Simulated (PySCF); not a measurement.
PySCF input for C2H8N2Si, SMILES [SiH2](N)/N=C/C, r2SCAN/def2-TZVP. The structure is a stationary point at B3LYP-D3(BJ)/def2-SVP. The structure was generated by enumeration; whether it is a known compound was not checked. Other conformers were not sampled.

```python
import numpy as np
from pyscf import gto, scf, dft, lo
from pyscf.data import radii
from pyscf.prop.polarizability import rks as pol

mol = gto.M(
    atom='''
    C     2.50127999   -1.31864599    0.53200604
    C     1.30023515   -0.42766019    0.66644319
    N     0.52592600   -0.14237242   -0.29555700
    Si   -0.89299199    0.89374891   -0.16473503
    N    -2.36631916    0.13260170   -0.65157187
    H     2.42290721   -2.17443177    1.22516262
    H     2.59418319   -1.68328229   -0.50021692
    H     3.41619360   -0.76937663    0.81536517
    H     1.14066446   -0.02894997    1.69851165
    H    -1.07196166    1.34132103    1.25482272
    H    -0.65224259    2.04374556   -1.07650793
    H    -2.48752124   -0.12901659   -1.62611945
    H    -2.78667404   -0.56626187   -0.04552068
    ''',
    basis='def2-TZVP',
    charge=0,
    spin=0,
    max_memory=1600,
    verbose=4,
)
mf = dft.RKS(mol, xc='r2scan').density_fit(auxbasis='def2-universal-jkfit')
mf.grids.level = 4
mf.conv_tol = 1e-10
mf.max_cycle = 100
mf.kernel()
mf.analyze()

dm = mf.make_rdm1()
dma, dmb = (dm[0], dm[1]) if dm.ndim == 3 else (dm / 2, dm / 2)
S, Zs, sl = mol.intor('int1e_ovlp'), mol.atom_charges(), mol.aoslice_by_atom()[:, 2:]
def atom_sum(d, blocks=sl):
    return np.array([d[p0:p1].sum() for p0, p1 in blocks])
pop = {'Mulliken': (atom_sum(np.diag(dma @ S)), atom_sum(np.diag(dmb @ S)))}
for name, c in (('lowdin', lo.orth_ao(mol, 'lowdin', pre_orth_ao=None)), ('meta_lowdin', lo.orth_ao(mol, 'meta_lowdin'))):
    c = S @ c
    pop[name] = (atom_sum(np.diag(c.T @ dma @ c)), atom_sum(np.diag(c.T @ dmb @ c)))
orbo = mf.mo_coeff[:, mf.mo_occ > 0]
c = S @ lo.vec_lowdin(lo.iao.iao(mol, orbo), S)
ref = lo.iao.reference_mol(mol).aoslice_by_atom()[:, 2:]
pop['IAO'] = (atom_sum(np.diag(c.T @ dma @ c), ref), atom_sum(np.diag(c.T @ dmb @ c), ref))
for name, (a, b) in pop.items():
    print(name, 'charges', (Zs - a - b).round(4), 'spin', (a - b).round(4))
PS, RS = (dma + dmb) @ S, (dma - dmb) @ S
mayer = np.array([[(PS[a:b, c:d] * PS[c:d, a:b].T + RS[a:b, c:d] * RS[c:d, a:b].T).sum() for c, d in sl] for a, b in sl])
c = S @ lo.orth_ao(mol, 'lowdin', pre_orth_ao=None)
wa, wb = c.T @ dma @ c, c.T @ dmb @ c
wiberg = np.array([[2 * (wa[a:b, e:f]**2 + wb[a:b, e:f]**2).sum() for e, f in sl] for a, b in sl])
for i in range(mol.natm):
    for j in range(i):
        if max(mayer[i, j], wiberg[i, j]) > 0.1:
            print(f'bond order {mol.atom_symbol(j)}{j + 1}-{mol.atom_symbol(i)}{i + 1}: Mayer {mayer[i, j]:.3f}, Wiberg (Lowdin) {wiberg[i, j]:.3f}')
# multipoles about the centre of nuclear charge
Zn = np.array([gto.charge(mol.atom_pure_symbol(i)) for i in range(mol.natm)])
O = Zn @ mol.atom_coords() / Zn.sum()
R = mol.atom_coords() - O
with mol.with_common_orig(O):
    r, rr = mol.intor('int1e_r'), mol.intor('int1e_rr').reshape(3, 3, mol.nao, mol.nao)
dip = (Zs @ R - np.einsum('xij,ij->x', r, dma + dmb)) * 2.541746473
q2 = np.einsum('a,ax,ay->xy', Zs, R, R) - np.einsum('xyij,ij->xy', rr, dma + dmb)
quad = (1.5 * q2 - 0.5 * np.trace(q2) * np.eye(3)) * 1.3450342
print('dipole / D', dip.round(4), 'traceless quadrupole (Buckingham) / D A', quad.round(4))
# charges fitted to the electrostatic potential on shells of 1.4 to 2.0 van der Waals radii
rv = radii.VDW[Zn]
leb = dft.LebedevGrid.MakeAngularGrid(50)[:, :3]
pts = np.vstack([p for s in (1.4, 1.6, 1.8, 2.0) for i in range(mol.natm) for p in [mol.atom_coord(i) + s * rv[i] * leb]
                 for p in [p[(np.linalg.norm(p[:, None] - mol.atom_coords(), axis=2) >= s * rv - 1e-6).all(1)]]])
A = 1 / np.linalg.norm(pts[:, None] - mol.atom_coords(), axis=2)
V = A @ Zs - np.hstack([np.einsum('gij,ij->g', mol.intor('int1e_grids', grids=p), dma + dmb) for p in np.array_split(pts, 40)])
n = mol.natm
esp = np.linalg.solve(np.block([[A.T @ A, np.ones((n, 1))], [np.ones((1, n)), np.zeros((1, 1))]]), np.r_[A.T @ V, mol.charge])[:n]
print('ESP charges', esp.round(4))
p = pol.Polarizability(mf)
p.max_cycle_cphf = 60
try:
    alpha = p.polarizability()
except RuntimeError as err:
    print('polarisability failed:', err)
```

Log of the run:

```
PySCF version 2.14.0

[INPUT] verbose = 4
[INPUT] num. atoms = 13
[INPUT] num. electrons = 48
[INPUT] charge = 0
[INPUT] spin (= nelec alpha-beta = 2S) = 0
[INPUT] symmetry False subgroup None
[INPUT] Mole.unit = angstrom
[INPUT] Symbol           X                Y                Z      unit          X                Y                Z       unit  Magmom
[INPUT]  1 C      2.501279990000  -1.318645990000   0.532006040000 AA    4.726734141955  -2.491879776356   1.005345712214 Bohr   0.0
[INPUT]  2 C      1.300235150000  -0.427660190000   0.666443190000 AA    2.457088331033  -0.808160633479   1.259395106681 Bohr   0.0
[INPUT]  3 N      0.525926000000  -0.142372420000  -0.295557000000 AA    0.993856101788  -0.269044881492  -0.558521784198 Bohr   0.0
[INPUT]  4 Si    -0.892991990000   0.893748910000  -0.164735030000 AA   -1.687510292530   1.688940664029  -0.311304089822 Bohr   0.0
[INPUT]  5 N     -2.366319160000   0.132601700000  -0.651571870000 AA   -4.471695135711   0.250580896652  -1.231292384771 Bohr   0.0
[INPUT]  6 H      2.422907210000  -2.174431770000   1.225162620000 AA    4.578631052134  -4.109080521853   2.315221809855 Bohr   0.0
[INPUT]  7 H      2.594183190000  -1.683282290000  -0.500216920000 AA    4.902295746051  -3.180942518431  -0.945272981673 Bohr   0.0
[INPUT]  8 H      3.416193600000  -0.769376630000   0.815365170000 AA    6.455670292492  -1.453911117341   1.540816862809 Bohr   0.0
[INPUT]  9 H      1.140664460000  -0.028949970000   1.698511650000 AA    2.155543429425  -0.054707514614   3.209721837883 Bohr   0.0
[INPUT] 10 H     -1.071961660000   1.341321030000   1.254822720000 AA   -2.025713953434   2.534729391820   2.371271275682 Bohr   0.0
[INPUT] 11 H     -0.652242590000   2.043745560000  -1.076507930000 AA   -1.232559861877   3.862119376696  -2.034305158622 Bohr   0.0
[INPUT] 12 H     -2.487521240000  -0.129016590000  -1.626119450000 AA   -4.700733872638  -0.243806020625  -3.072920406328 Bohr   0.0
[INPUT] 13 H     -2.786674040000  -0.566261870000  -0.045520680000 AA   -5.266050734035  -1.070079849084  -0.086021618204 Bohr   0.0

nuclear repulsion = 219.600665513326
number of shells = 89
number of NR pGTOs = 311
number of NR cGTOs = 209
basis = def2-TZVP
ecp = {}


[settings echo left out]
init E= -480.113743431182
  HOMO = -0.295730188843237  LUMO = -0.109458023963676  gap/eV = 5.06872
cycle= 1 E= -479.899738921005  delta_E= 0.214  |g|= 0.667  |ddm|=  2.6
  HOMO = -0.105457476178665  LUMO = 0.0107396477229003  gap/eV = 3.16188
cycle= 2 E= -479.64365458133  delta_E= 0.256  |g|= 1.23  |ddm|= 2.29
  HOMO = -0.212470399289974  LUMO = -0.0406340010171249  gap/eV = 4.67591
cycle= 3 E= -479.984680978562  delta_E= -0.341  |g|= 0.249  |ddm|= 1.85
  HOMO = -0.206455628594931  LUMO = -0.0486250078625972  gap/eV = 4.29479
cycle= 4 E= -479.998730970061  delta_E= -0.014  |g|= 0.0673  |ddm|= 0.195
  HOMO = -0.21080173122417  LUMO = -0.0503842768277494  gap/eV = 4.36518
cycle= 5 E= -479.999633156391  delta_E= -0.000902  |g|= 0.0252  |ddm|= 0.0637
  HOMO = -0.208898352403116  LUMO = -0.0486957989024361  gap/eV = 4.35933
cycle= 6 E= -479.999773165606  delta_E= -0.00014  |g|= 0.00634  |ddm|= 0.0241
  HOMO = -0.209406808007902  LUMO = -0.0492436217335879  gap/eV = 4.35826
cycle= 7 E= -479.999783213629  delta_E= -1e-05  |g|= 0.0014  |ddm|= 0.00768
  HOMO = -0.20933983087421  LUMO = -0.0491378589529745  gap/eV = 4.35932
cycle= 8 E= -479.999783667193  delta_E= -4.54e-07  |g|= 0.000504  |ddm|= 0.00161
  HOMO = -0.209384914358812  LUMO = -0.049192037772535  gap/eV = 4.35907
cycle= 9 E= -479.999783722033  delta_E= -5.48e-08  |g|= 0.000135  |ddm|= 0.000552
  HOMO = -0.209376601820965  LUMO = -0.0491793533751164  gap/eV = 4.35919
cycle= 10 E= -479.999783726481  delta_E= -4.45e-09  |g|= 2.23e-05  |ddm|= 0.000136
  HOMO = -0.209380683272222  LUMO = -0.0491834259903499  gap/eV = 4.35919
cycle= 11 E= -479.999783726579  delta_E= -9.85e-11  |g|= 8.69e-06  |ddm|= 3.85e-05
  HOMO = -0.20937746585435  LUMO = -0.0491809989023153  gap/eV = 4.35917
Extra cycle  E= -479.999783726542  delta_E= 3.73e-11  |g|= 1.53e-05  |ddm|= 2.92e-05
converged SCF energy = -479.999783726542
**** SCF Summaries ****
Total Energy =                        -479.999783726542091
Nuclear Repulsion Energy =             219.600665513326220
One-electron Energy =                -1094.183805726166611
Two-electron Energy =                  394.583356486298328
Two-electron Coulomb Energy =          443.070240965270614
DFT Exchange-Correlation Energy =      -48.486884478972300
HOMO-LUMO gap [eV] =                     4.359167901271980
**** MO energy ****
MO #1   energy= -65.8215604716487  occ= 2
MO #2   energy= -14.1389917672259  occ= 2
MO #3   energy= -14.1348530241575  occ= 2
MO #4   energy= -10.0929641668749  occ= 2
MO #5   energy= -10.0380391713021  occ= 2
MO #6   energy= -5.197875995389    occ= 2
MO #7   energy= -3.53954107566564  occ= 2
MO #8   energy= -3.53896899595454  occ= 2
MO #9   energy= -3.53849226864379  occ= 2
[...]
pop of  1 C 3dyz          0.00132
pop of  1 C 3dz^2         0.00235
pop of  1 C 3dxz          0.00139
pop of  1 C 3dx2-y2       0.00146
pop of  1 C 4dxy          0.00006
pop of  1 C 4dyz          0.00018
pop of  1 C 4dz^2         0.00032
pop of  1 C 4dxz          0.00028
pop of  1 C 4dx2-y2       0.00010
pop of  1 C 4f-3          0.00048
pop of  1 C 4f-2          0.00035
pop of  1 C 4f-1          0.00044
pop of  1 C 4f+0          0.00032
pop of  1 C 4f+1          0.00057
pop of  1 C 4f+2          0.00027
pop of  1 C 4f+3          0.00028
pop of  2 N 1s            1.99993
pop of  2 N 2s            1.43644
pop of  2 N 3s            0.00792
pop of  2 N 4s            0.00206
pop of  2 N 5s            0.00021
pop of  2 N 2px           1.24898
pop of  2 N 2py           1.26327
pop of  2 N 2pz           1.51571
pop of  2 N 3px           0.00344
pop of  2 N 3py           0.00496
pop of  2 N 3pz           0.01110
pop of  2 N 4px           0.00142
pop of  2 N 4py           0.00065
pop of  2 N 4pz           0.00047
pop of  2 N 3dxy          0.00259
pop of  2 N 3dyz          0.00223
pop of  2 N 3dz^2         0.00237
pop of  2 N 3dxz          0.00329
pop of  2 N 3dx2-y2       0.00063
pop of  2 N 4dxy          0.00059
pop of  2 N 4dyz          0.00007
pop of  2 N 4dz^2         0.00020
pop of  2 N 4dxz          0.00019
pop of  2 N 4dx2-y2       0.00029
pop of  2 N 4f-3          0.00037
pop of  2 N 4f-2          0.00029
pop of  2 N 4f-1          0.00012
pop of  2 N 4f+0          0.00007
pop of  2 N 4f+1          0.00049
pop of  2 N 4f+2          0.00022
pop of  2 N 4f+3          0.00020
pop of  3 Si 1s           1.99998
pop of  3 Si 2s           1.99976
pop of  3 Si 3s           0.98201
pop of  3 Si 4s           0.00503
pop of  3 Si 5s           0.00022
pop of  3 Si 2px          1.99990
pop of  3 Si 2py          1.99990
pop of  3 Si 2pz          1.99990
pop of  3 Si 3px          0.55618
pop of  3 Si 3py          0.69718
pop of  3 Si 3pz          0.81362
pop of  3 Si 4px          0.01125
pop of  3 Si 4py          0.01047
pop of  3 Si 4pz          0.00897
pop of  3 Si 5px          0.00152
pop of  3 Si 5py          0.00071
pop of  3 Si 5pz          0.00061
pop of  3 Si 6px          0.00014
pop of  3 Si 6py          0.00007
pop of  3 Si 6pz          0.00005
pop of  3 Si 3dxy         0.01091
pop of  3 Si 3dyz         0.01086
pop of  3 Si 3dz^2        0.00755
pop of  3 Si 3dxz         0.00695
pop of  3 Si 3dx2-y2      0.01575
pop of  3 Si 4dxy         0.00178
pop of  3 Si 4dyz         0.00208
pop of  3 Si 4dz^2        0.00216
pop of  3 Si 4dxz         0.00132
pop of  3 Si 4dx2-y2      0.00168
pop of  3 Si 4f-3         0.00085
pop of  3 Si 4f-2         0.00035
pop of  3 Si 4f-1         0.00053
pop of  3 Si 4f+0         0.00040
pop of  3 Si 4f+1         0.00030
pop of  3 Si 4f+2         0.00038
pop of  3 Si 4f+3         0.00068
pop of  4 N 1s            1.99993
pop of  4 N 2s            1.35047
pop of  4 N 3s            0.00193
pop of  4 N 4s            0.00213
pop of  4 N 5s            0.00013
pop of  4 N 2px           1.54790
pop of  4 N 2py           1.55029
pop of  4 N 2pz           1.24508
pop of  4 N 3px           0.01339
pop of  4 N 3py           0.01311
pop of  4 N 3pz           0.00134
pop of  4 N 4px           0.00137
pop of  4 N 4py           0.00082
pop of  4 N 4pz           0.00081
pop of  4 N 3dxy          0.00242
pop of  4 N 3dyz          0.00127
pop of  4 N 3dz^2         0.00124
pop of  4 N 3dxz          0.00042
pop of  4 N 3dx2-y2       0.00134
pop of  4 N 4dxy          0.00033
pop of  4 N 4dyz          0.00006
pop of  4 N 4dz^2         0.00009
pop of  4 N 4dxz          0.00030
pop of  4 N 4dx2-y2       0.00013
pop of  4 N 4f-3          0.00037
pop of  4 N 4f-2          0.00038
pop of  4 N 4f-1          0.00031
pop of  4 N 4f+0          0.00049
pop of  4 N 4f+1          0.00012
pop of  4 N 4f+2          0.00003
pop of  4 N 4f+3          0.00035
pop of  5 H 1s            0.86181
pop of  5 H 2s            0.00435
pop of  5 H 3s            0.00218
pop of  5 H 2px           0.00012
pop of  5 H 2py           0.00048
pop of  5 H 2pz           0.00027
pop of  6 H 1s            0.85959
pop of  6 H 2s            0.00588
pop of  6 H 3s            0.00248
pop of  6 H 2px           0.00005
pop of  6 H 2py           0.00010
pop of  6 H 2pz           0.00060
pop of  7 H 1s            0.86025
pop of  7 H 2s            0.00439
pop of  7 H 3s            0.00220
pop of  7 H 2px           0.00055
pop of  7 H 2py           0.00022
pop of  7 H 2pz           0.00010
pop of  8 H 1s            0.92600
pop of  8 H 2s            0.00579
pop of  8 H 3s            0.00282
pop of  8 H 2px           0.00028
pop of  8 H 2py           0.00031
pop of  8 H 2pz           0.00078
pop of  9 H 1s            1.13506
pop of  9 H 2s            0.00378
pop of  9 H 3s            0.00148
pop of  9 H 2px           0.00025
pop of  9 H 2py           0.00037
pop of  9 H 2pz           0.00373
pop of  10 H 1s           1.11350
pop of  10 H 2s           0.00343
pop of  10 H 3s           0.00084
pop of  10 H 2px          0.00029
pop of  10 H 2py          0.00247
pop of  10 H 2pz          0.00182
pop of  11 H 1s           0.74861
pop of  11 H 2s           0.00532
pop of  11 H 3s           0.00363
pop of  11 H 2px          0.00104
pop of  11 H 2py          0.00096
pop of  11 H 2pz          0.00057
pop of  12 H 1s           0.75063
pop of  12 H 2s           0.00524
pop of  12 H 3s           0.00361
pop of  12 H 2px          0.00117
pop of  12 H 2py          0.00112
pop of  12 H 2pz          0.00032
 [note: PySCF takes these on meta-Lowdin orbitals]
 ** Mulliken atomic charges  **
charge of    0C =     -0.36282
charge of    1C =      0.09478
charge of    2N =     -0.51076
charge of    3Si =      0.84801
charge of    4N =     -0.73835
charge of    5H =      0.13077
charge of    6H =      0.13129
charge of    7H =      0.13229
charge of    8H =      0.06402
charge of    9H =     -0.14467
charge of   10H =     -0.12234
charge of   11H =      0.23986
charge of   12H =      0.23791
Dipole moment(X, Y, Z, Debye):  0.47527, -1.50876,  0.88377
Mulliken charges [-0.2469  0.0201 -0.3381  0.4774 -0.6426  0.1115  0.1103  0.1139  0.0529
 -0.0762 -0.0556  0.2383  0.235 ] spin [0. 0. 0. 0. 0. 0. 0. 0. 0. 0. 0. 0. 0.]
lowdin charges [-0.2922 -0.2671 -0.0267  0.1386 -0.2768  0.1319  0.1277  0.1331  0.1098
 -0.0508 -0.0434  0.1586  0.1573] spin [0. 0. 0. 0. 0. 0. 0. 0. 0. 0. 0. 0. 0.]
meta_lowdin charges [-0.3628  0.0948 -0.5108  0.848  -0.7384  0.1308  0.1313  0.1323  0.064
 -0.1447 -0.1223  0.2399  0.2379] spin [0. 0. 0. 0. 0. 0. 0. 0. 0. 0. 0. 0. 0.]
IAO charges [-0.4536  0.0856 -0.5811  1.0271 -0.8628  0.1595  0.1629  0.1611  0.0872
 -0.1758 -0.1537  0.2729  0.2709] spin [0. 0. 0. 0. 0. 0. 0. 0. 0. 0. 0. 0. 0.]
bond order C1-C2: Mayer 0.954, Wiberg (Lowdin) 1.336
bond order C1-N3: Mayer -0.056, Wiberg (Lowdin) 0.202
bond order C2-N3: Mayer 1.954, Wiberg (Lowdin) 2.321
bond order C2-Si4: Mayer 0.082, Wiberg (Lowdin) 0.319
bond order N3-Si4: Mayer 1.033, Wiberg (Lowdin) 1.299
bond order Si4-N5: Mayer 1.178, Wiberg (Lowdin) 1.552
bond order C1-H6: Mayer 0.949, Wiberg (Lowdin) 0.886
bond order C1-H7: Mayer 0.966, Wiberg (Lowdin) 0.899
bond order C1-H8: Mayer 0.948, Wiberg (Lowdin) 0.885
bond order C2-H9: Mayer 0.943, Wiberg (Lowdin) 0.846
bond order Si4-H10: Mayer 0.925, Wiberg (Lowdin) 0.912
bond order Si4-H11: Mayer 0.951, Wiberg (Lowdin) 0.923
bond order Si4-H12: Mayer 0.024, Wiberg (Lowdin) 0.101
bond order N5-H12: Mayer 0.916, Wiberg (Lowdin) 0.955
bond order Si4-H13: Mayer 0.024, Wiberg (Lowdin) 0.101
bond order N5-H13: Mayer 0.917, Wiberg (Lowdin) 0.956
dipole / D [ 0.4753 -1.5088  0.8838] traceless quadrupole (Buckingham) / D A [[ 2.9951  3.7988  4.6992]
 [ 3.7988 -2.8243 -1.0379]
 [ 4.6992 -1.0379 -0.1708]]
ESP charges [-0.5786  0.5129 -0.6337  0.7469 -1.0594  0.1583  0.174   0.154  -0.0372
 -0.1486 -0.1101  0.414   0.4076]
Isotropic polarizability 68.7007497778
Polarizability anisotropy 18.4759826204
 [note: both in bohr^3. PySCF takes this anisotropy from the diagonal elements alone, so it depends on the axes; the off-diagonal elements are large here (xy -12.46, xz 10.23, yz -2.71), and the rotationally invariant anisotropy is considerably larger]
```

Self-consistency was reached.
